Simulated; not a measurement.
The numbers below are computed, except where a source is named.
Neutral thorium, 90 electrons, occupied as [Rn] 6d2 7s2. Code: a radial shooting solver on a logarithmic mesh with Libxc functionals. Model: Dirac Kohn-Sham, PBEsol, spin-unpolarised, spherical densities, finite nucleus; open shells fill j = l - 1/2 first; Fermi nuclear charge, rms radius 5.7848 fm.

Spin-orbit splittings of the eigenvalues, e(l+1/2) - e(l-1/2), with zeta = 2 splitting/(2l+1) and mean radii in bohr:

shell  occ.  splitting (eV)  zeta (eV)  <r> j=l-1/2  <r> j=l+1/2
2p        6            3431       2287      0.04747      0.05742
3p        6           785.7      523.8       0.1431       0.1610
3d       10           161.3      64.53       0.1390       0.1444
4p        6           202.6      135.1       0.3304       0.3665
4d       10           37.48      14.99       0.3644       0.3754
4f       14           9.557      2.730       0.3677       0.3732
5p        6           46.52      31.01       0.7287       0.8079
5d       10           6.845      2.738       0.9138       0.9422
6p        6           7.841      5.228        1.721        1.949
6d        2          0.5118     0.2047        3.076        3.254

Timing: the run behind this took 0.15 s of wall time on one thread (processor not recorded).
